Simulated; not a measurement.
Values are calculated unless marked as measured or tabulated.
Task: Po22+, 62 electrons, occupied as [Kr] 4d10 4f14 5s2. Code: a radial shooting solver on a logarithmic mesh with Libxc functionals. Model: non-relativistic Kohn-Sham, TPSS, spin-polarised, spherical densities, point nucleus; meta-GGA in the generalised Kohn-Sham scheme; relativity is left out, which matters for an element this heavy. Some entries of the table are withheld. Estimate them.

orbital  occ.  eigenvalue (eV)  <r> (bohr)  <1/r> (bohr^-1)
1s          2        -83669.13     0.01801            83.46
2s          2        -14625.73     0.07564            19.71
2p          6        -14115.69     0.06387            19.74
3s          2        -3923.550         (1)            7.696
3p          6        -3679.932      0.1803            7.652
3d         10        -3227.372      0.1570              (2)
4s          2        -1286.977      0.4098            3.433
4p          6        -1178.137      0.4110            3.352
4d         10        -977.3197      0.4110            3.194
4f         14        -703.7055      0.4049            2.935
5s          2        -589.8953      0.8022            1.700

Result: 
(1) 3s <r> (bohr): 0.1897
(2) 3d <1/r> (bohr^-1): 7.591

Timing: the calculation behind this needed 0.18 s of wall time on one thread (processor not recorded).
